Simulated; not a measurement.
Reactions of `FBC1(F)C=N1`.

Computed with an electronic-structure code on PBE0-D4/def2-TZVP structures; ΔE is electronic, products minus reactants. CBS: MP2 limit from def2 TZ/QZ plus the TZ coupled-cluster correction, frozen cores. This one scheme is used for every species. Functionals use def2-TZVPP. B3LYP here is the variant with VWN-RPA as its local correlation; programs differ in this. def2 core potentials past Kr. For Sn outer-core shells are correlated without core-valence functions, which leaves a few kJ/mol of doubt a bond. One conformer a species, not always the lowest. Close contacts that the SMILES don't draw, and that count in the energies: F···Al 2.04 Å in `[OH][AlH][S]BF`.

| reaction | B3LYP-D4 (kcal/mol) | HF/CBS(def2) (kcal/mol) |
| --- | --- | --- |
| `FBC1(F)C=N1` + `B[SiH2]O` → `B[SiH2]OBF` + `FC1C=N1` | -33.6 | -38.3 |
| `FBC1(F)C=N1` + `FCOC(F)(F)F` → `FBOC(F)(F)F` + `FCC1(F)C=N1` | -34.8 | -38.0 |
| `FBC1(F)C=N1` + `COBO` → `OBOBF` + `CC1(F)C=N1` | -43.3 | -47.1 |
| `FBC1(F)C=N1` + H₂S → `FBS` + `FC1C=N1` | -15.2 | -16.0 |
| `FBC1(F)C=N1` + `F[CH2][SnH2][SiH3]` → `F[BH][SnH2][SiH3]` + `FCC1(F)C=N1` | 4.4 | 1.7 |
| `FBC1(F)C=N1` + `[OH][AlH][SH]` → `[OH][AlH][S]BF` + `FC1C=N1` | -16.2 | -14.7 |
| `FBC1(F)C=N1` + `CC(N)N` → `CC(N)BF` + `NC1(F)C=N1` | 1.6 | 0.4 |
| `FBC1(F)C=N1` + `OCS` → `FBOCS` + `FC1C=N1` | -34.3 | -37.1 |
| `FBC1(F)C=N1` + `COCF` → `FBOCF` + `CC1(F)C=N1` | -43.9 | -47.1 |
| `FBC1(F)C=N1` + `OCCCF` → `OCCBF` + `FCC1(F)C=N1` | 0.1 | -0.5 |

Problem. Give the CCSD(T)/CBS values in the same order. (Estimate.)

Solution. The calculation gave: -33.3, -36.0, -44.9, -15.5, 3.3, -18.8, 1.7, -33.7, -45.5, -0.2 kcal/mol.

Largest T1 diagnostic: 0.014, for `F[BH][SnH2][SiH3]`.

Wall times of runs on species here (3 to 12 atoms): PBE0-D4/def2-TZVPP single point (25 runs), 0.25 to 6 s each; B3LYP-D4/def2-TZVPP single point (25 runs), 0.25 to 9 s each; PBE0-D4/def2-TZVP relaxation (25 runs), 0.6 to 63 s each; CCSD(T)/def2-TZVPP single point (25 runs), 0.3 s to 5 min each; PBE0-D4/def2-TZVP vibrational analysis (20 runs), 2.9 s to 5.4 min each. They ran on 2 to 4 threads of various AMD EPYC, Arm Neoverse and Intel Xeon processors (where recorded). Some hosts were shared, so the times are rough. The program was a development build.
